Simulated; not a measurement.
Values are calculated unless marked as measured or tabulated.
All-electron atom: Cd III in [Ar] 3d10 4s2 4p5 4d10 5d1 (not the ground configuration). Level of theory: scalar-relativistic Kohn-Sham, r2SCAN, spin-polarised, spherical densities, finite nucleus; open shells are filled with parallel spins first (spin-orbit coupling, left out, can overturn this in heavy ions); meta-GGA in the generalised Kohn-Sham scheme; Fermi nuclear charge, rms radius 4.6087 fm (a radial shooting solver on a logarithmic mesh with Libxc functionals).

Unscreened Slater integrals over Kohn-Sham orbitals (hartree). They are taken over the spin-up orbitals.

integral      value
F0(5d,5d)   0.21142
F2(5d,5d)   0.11575
F4(5d,5d)  0.078007
F0(5d,4d)   0.27099
F2(5d,4d)  0.046047
F4(5d,4d)  0.018366
G0(5d,4d)  0.011431
G2(5d,4d)  0.013084
G4(5d,4d)  0.010335
F0(5d,4p)   0.27471
F2(5d,4p)  0.036982
G1(5d,4p)  0.017170
G3(5d,4p)  0.012170
F0(5d,4s)   0.27602
G2(5d,4s)  0.015563
F0(4d,4d)   0.76682
F2(4d,4d)   0.38577
F4(4d,4d)   0.25377
F0(4d,4p)   0.84338
F2(4d,4p)   0.42252
G1(4d,4p)   0.53451
G3(4d,4p)   0.32852
F0(4d,4s)   0.86900
G2(4d,4s)   0.39884
F0(4p,4p)   0.94736
F2(4p,4p)   0.49850
F0(4p,4s)   0.98407
G1(4p,4s)   0.67010
F0(4s,4s)    1.0260

Derived for the open shells (J is the average intra-shell exchange parameter used in DFT+U). 4p: J = F2/5 = 0.09970 hartree. 5d: Racah B = F2/49 - 5 F4/441 = 0.001478 hartree, C = 35 F4/441 = 0.006191 hartree, C/B = 4.19, F4/F2 = 0.674, J = (F2 + F4)/14 = 0.01384 hartree.

The calculation behind this took 0.2 s on one thread (processor not recorded).
